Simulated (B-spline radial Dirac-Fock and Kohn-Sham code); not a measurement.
# Electron momentum distribution of Md¹⁰⁺: Compton profiles

System: the Md¹⁰⁺ ion in the configuration [Rn] 5f5.

Level of theory: the impulse approximation on Dirac-Fock orbitals of the configuration average with a finite nucleus; a radial atomic solver. pz is in atomic units of momentum; subshell profiles are per electron, for a selection of subshells; open shells are spread over both j values by their weights.

```
  pz  J total  J 2p3/2   J 4p1/2   J 4d5/2   J 6p3/2
   0    7.652   0.0137    0.0614    0.0523     0.285
0.19    7.626   0.0137    0.0614    0.0523     0.285
0.25    7.606   0.0137    0.0614    0.0523     0.285
0.35    7.561   0.0137    0.0614    0.0523     0.284
0.47    7.484   0.0137    0.0614    0.0523     0.281
0.65    7.319   0.0137    0.0614    0.0523     0.272
0.88    7.025   0.0137    0.0613    0.0523     0.248
 1.2    6.500   0.0137    0.0613    0.0523     0.194
 1.6    5.806   0.0137    0.0611    0.0523     0.115
 2.2    4.991   0.0137    0.0604    0.0522    0.0408
 3.1    4.132   0.0137    0.0581    0.0518    0.0245
 4.2    3.131   0.0137    0.0526    0.0501    0.0167
 5.7    2.241   0.0136    0.0407    0.0444   0.00415
 7.8    1.667   0.0136    0.0224    0.0307   0.00281
  11    1.060   0.0134   0.00701    0.0115  0.000913
  14   0.7039   0.0129   0.00451   0.00394  0.000329
  20   0.3607   0.0115   0.00356   0.00226  0.000227
  27   0.1899  0.00906   0.00113   0.00167  4.99e-05
  37  0.08937  0.00556  0.000269  0.000578  2.23e-05
```

J(0) = 7.652. The 6p3/2 subshell gives the largest part, 15 %.

Mean momentum ⟨p⟩ by subshell (a.u.): 1s1/2 135, 2s1/2 47.9, 2p1/2 61.5, 2p3/2 46.2, 3s1/2 23.2, 3p1/2 27.6, 3p3/2 23.0, 3d3/2 27.6, 3d5/2 26.4, 4s1/2 12.5, 4p1/2 14.1, 4p3/2 12.3, 4d3/2 13.8, 4d5/2 13.3, 4f5/2 14.8, 4f7/2 14.5, 5s1/2 6.58, 5p1/2 7.12, 5p3/2 6.26, 5d3/2 6.53, 5d5/2 6.30, 5f5/2 5.94, 5f7/2 5.84, 6s1/2 3.30, 6p1/2 3.48, 6p3/2 3.07.

Values without a named source are computed, but for edge energies of neutral atoms, which are taken from tables.
